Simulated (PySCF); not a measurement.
PySCF input (M06-2X/def2-TZVPD):

```python
from pyscf import gto, scf, dft

mol = gto.M(
    atom='''
    O     1.46243519   -0.27158860    0.05994183
    C     0.24139465   -0.07905500    0.00928273
    C    -1.11361313   -0.60521022   -0.06015192
    C    -0.85028880    0.75894935   -0.02411318
    H    -1.36443788    1.72460404   -0.02964051
    ''',
    basis='def2-tzvpd',
    charge=-1,
    spin=0,
    verbose=4,
)

mf = dft.RKS(mol, xc='m062x').density_fit(auxbasis='def2-universal-jkfit')
mf.grids.level = 4
mf.conv_tol = 1e-9
mf.max_cycle = 100
mf.max_memory = 1500
mf.kernel()
if not mf.converged:
    mf = mf.newton()
    mf.kernel(mf.make_rdm1())
mf.analyze()
```

Output:

```
PySCF version 2.14.0

[INPUT] verbose = 4
[INPUT] num. atoms = 5
[INPUT] num. electrons = 28
[INPUT] charge = -1
[INPUT] spin (= nelec alpha-beta = 2S) = 0
[INPUT] symmetry False subgroup None
[INPUT] Mole.unit = angstrom
[INPUT] Symbol           X                Y                Z      unit          X                Y                Z       unit  Magmom
[INPUT]  1 O      1.462435190000  -0.271588600000   0.059941830000 AA    2.763601984026  -0.513228072554   0.113273642105 Bohr   0.0
[INPUT]  2 C      0.241394650000  -0.079055000000   0.009282730000 AA    0.456169776435  -0.149392298777   0.017541817388 Bohr   0.0
[INPUT]  3 C     -1.113613130000  -0.605210220000  -0.060151920000 AA   -2.104423824420  -1.143681563588  -0.113670654667 Bohr   0.0
[INPUT]  4 C     -0.850288800000   0.758949350000  -0.024113180000 AA   -1.606812958785   1.434206413917  -0.045567306192 Bohr   0.0
[INPUT]  5 H     -1.364437880000   1.724604040000  -0.029640510000 AA   -2.578413907182   3.259029308918  -0.056012446092 Bohr   0.0

nuclear repulsion = 87.7569081185243
number of shells = 58
number of NR pGTOs = 222
number of NR cGTOs = 160
basis = def2-tzvpd
ecp = {}

******** <class 'pyscf.df.df_jk.DFRKS'> ********
method = DFRKS
initial guess = minao
damping factor = 0
level_shift factor = 0
DIIS = <class 'pyscf.scf.diis.CDIIS'>
diis_start_cycle = 1
diis_space = 8
diis_damp = 0
SCF conv_tol = 1e-09
SCF conv_tol_grad = None
SCF max_cycles = 100
direct_scf = False
XC library pyscf.dft.libxc version 7.1.2
    S. Lehtola, C. Steigemann, M. J. T. Oliveira, and M. A. L. Marques,  SoftwareX 7, 1–5 (2018)
XC functionals = m062x
    Y. Zhao and D. G. Truhlar,  Theor. Chem. Acc. 120, 215 (2008)
    Y. Zhao and D. G. Truhlar,  Theor. Chem. Acc. 120, 215 (2008)
radial grids:
    Treutler-Ahlrichs [JCP 102, 346 (1995); DOI:10.1063/1.469408] (M4) radial grids

becke partition: Becke, JCP 88, 2547 (1988); DOI:10.1063/1.454033
pruning grids: <function nwchem_prune>
grids dens level: 4
symmetrized grids: False
atomic radii adjust function: <function treutler_atomic_radii_adjust>
small_rho_cutoff = 0
Set gradient conv threshold to 3.16228e-05
Initial guess from minao.
tot grids = 129792
******** <class 'pyscf.df.df.DF'> ********
auxbasis = def2-universal-jkfit
init E= -190.751439081004
  HOMO = -0.223314691589373  LUMO = -0.0399999344618962  gap/eV = 4.98825
cycle= 1 E= -189.935000078986  delta_E= 0.816  |g|= 0.739  |ddm|= 2.52
  HOMO = 0.0729536682819507  LUMO = 0.146036171013801  gap/eV = 1.98868
cycle= 2 E= -189.783947948807  delta_E= 0.151  |g|=  1.2  |ddm|= 7.75
[...]
cycle= 11 E= -190.057611930434  delta_E= -2.44e-10  |g|= 5.09e-06  |ddm|= 0.000385
  HOMO = -0.0445500427403402  LUMO = 0.158222584503835  gap/eV = 5.51772
Extra cycle  E= -190.057611930435  delta_E= -1.02e-12  |g|= 6.74e-06  |ddm|= 9.87e-05
converged SCF energy = -190.057611930435
**** SCF Summaries ****
Total Energy =                        -190.057611930435371
Nuclear Repulsion Energy =              87.756908118524336
One-electron Energy =                 -437.348803223465268
Two-electron Energy =                  159.534283174505561
Two-electron Coulomb Energy =          184.838824001890572
DFT Exchange-Correlation Energy =      -25.304540827385026
HOMO-LUMO gap [eV] =                     5.517724234230809
**** MO energy ****
MO #1   energy= -19.3889926707839  occ= 2
MO #2   energy= -10.4083835181041  occ= 2
MO #3   energy= -10.3553787103034  occ= 2
MO #4   energy= -10.3288673002221  occ= 2
MO #5   energy= -0.924301674327175 occ= 2
MO #6   energy= -0.763945910638103 occ= 2
MO #7   energy= -0.445629815570868 occ= 2
MO #8   energy= -0.361537580935938 occ= 2
MO #9   energy= -0.310576783374774 occ= 2
MO #10  energy= -0.276672220377417 occ= 2
MO #11  energy= -0.218083630870996 occ= 2
MO #12  energy= -0.13581204427886  occ= 2
MO #13  energy= -0.132583506170983 occ= 2
MO #14  energy= -0.0445500427403402 occ= 2
MO #15  energy= 0.158222584503835  occ= 0
MO #16  energy= 0.169929212711923  occ= 0
MO #17  energy= 0.206005058709614  occ= 0
MO #18  energy= 0.208151090462871  occ= 0
MO #19  energy= 0.223264375637377  occ= 0
MO #20  energy= 0.226460561671347  occ= 0
MO #21  energy= 0.23399999121439   occ= 0
MO #22  energy= 0.280299319920375  occ= 0
MO #23  energy= 0.282823045696204  occ= 0
MO #24  energy= 0.318541154744032  occ= 0
MO #25  energy= 0.352683550267157  occ= 0
MO #26  energy= 0.357019403746974  occ= 0
MO #27  energy= 0.360838960647302  occ= 0
MO #28  energy= 0.372485858635001  occ= 0
MO #29  energy= 0.393091488057226  occ= 0
MO #30  energy= 0.410813949249208  occ= 0
MO #31  energy= 0.415147064965432  occ= 0
MO #32  energy= 0.426315212158236  occ= 0
MO #33  energy= 0.449535806703724  occ= 0
MO #34  energy= 0.451206208970936  occ= 0
MO #35  energy= 0.478785037311746  occ= 0
MO #36  energy= 0.487616597438438  occ= 0
MO #37  energy= 0.499167761733887  occ= 0
MO #38  energy= 0.510511589019888  occ= 0
MO #39  energy= 0.514479434826777  occ= 0
MO #40  energy= 0.529577145244017  occ= 0
MO #41  energy= 0.53994733100183   occ= 0
MO #42  energy= 0.558595000865929  occ= 0
MO #43  energy= 0.560130044882869  occ= 0
MO #44  energy= 0.575144375157435  occ= 0
MO #45  energy= 0.584116903864862  occ= 0
MO #46  energy= 0.608838819688042  occ= 0
MO #47  energy= 0.673061875335158  occ= 0
MO #48  energy= 0.683960380316829  occ= 0
MO #49  energy= 0.699454193316772  occ= 0
MO #50  energy= 0.720867363912515  occ= 0
MO #51  energy= 0.736828345970595  occ= 0
MO #52  energy= 0.743938542167309  occ= 0
MO #53  energy= 0.755513750043753  occ= 0
MO #54  energy= 0.764689166013547  occ= 0
MO #55  energy= 0.802581508583165  occ= 0
MO #56  energy= 0.803516073969297  occ= 0
MO #57  energy= 0.810404224586634  occ= 0
MO #58  energy= 0.821011237310409  occ= 0
MO #59  energy= 0.862895583238781  occ= 0
MO #60  energy= 0.878651784272173  occ= 0
MO #61  energy= 0.897419800840945  occ= 0
MO #62  energy= 0.924054083347286  occ= 0
MO #63  energy= 0.947547394623808  occ= 0
MO #64  energy= 1.0536145439523    occ= 0
MO #65  energy= 1.0669440250318    occ= 0
MO #66  energy= 1.06832261974332   occ= 0
MO #67  energy= 1.07492442696302   occ= 0
MO #68  energy= 1.12042071174128   occ= 0
MO #69  energy= 1.15539219016997   occ= 0
MO #70  energy= 1.18415586099386   occ= 0
MO #71  energy= 1.18710655387172   occ= 0
MO #72  energy= 1.3093369090689    occ= 0
MO #73  energy= 1.35216482155789   occ= 0
MO #74  energy= 1.38942875050186   occ= 0
MO #75  energy= 1.41571617467623   occ= 0
MO #76  energy= 1.41972412544781   occ= 0
MO #77  energy= 1.43001785931168   occ= 0
MO #78  energy= 1.51259149325043   occ= 0
MO #79  energy= 1.53272869854487   occ= 0
MO #80  energy= 1.57748349259585   occ= 0
MO #81  energy= 1.60161803403821   occ= 0
MO #82  energy= 1.73153626197207   occ= 0
MO #83  energy= 1.74636677735303   occ= 0
MO #84  energy= 1.84435753342876   occ= 0
MO #85  energy= 1.90789860699874   occ= 0
MO #86  energy= 1.98922916192774   occ= 0
MO #87  energy= 2.01606358869834   occ= 0
MO #88  energy= 2.03111429511203   occ= 0
MO #89  energy= 2.06278876973209   occ= 0
MO #90  energy= 2.12161449791819   occ= 0
MO #91  energy= 2.1407918288299    occ= 0
MO #92  energy= 2.17704782175518   occ= 0
MO #93  energy= 2.23527157954933   occ= 0
MO #94  energy= 2.2556764588606    occ= 0
MO #95  energy= 2.31724512112586   occ= 0
MO #96  energy= 2.37870411800593   occ= 0
MO #97  energy= 2.47951285285372   occ= 0
MO #98  energy= 2.48381764506835   occ= 0
MO #99  energy= 2.52548354726568   occ= 0
MO #100 energy= 2.55644377016572   occ= 0
MO #101 energy= 2.68794222052266   occ= 0
MO #102 energy= 2.70689581625312   occ= 0
MO #103 energy= 2.73989239285633   occ= 0
MO #104 energy= 2.8008590837777    occ= 0
MO #105 energy= 2.85861494699271   occ= 0
MO #106 energy= 2.91136278414047   occ= 0
MO #107 energy= 2.92614367915546   occ= 0
[...]
```

It need not be the lowest isomer of its formula. Whether it binds its extra electron was not tested at this geometry.
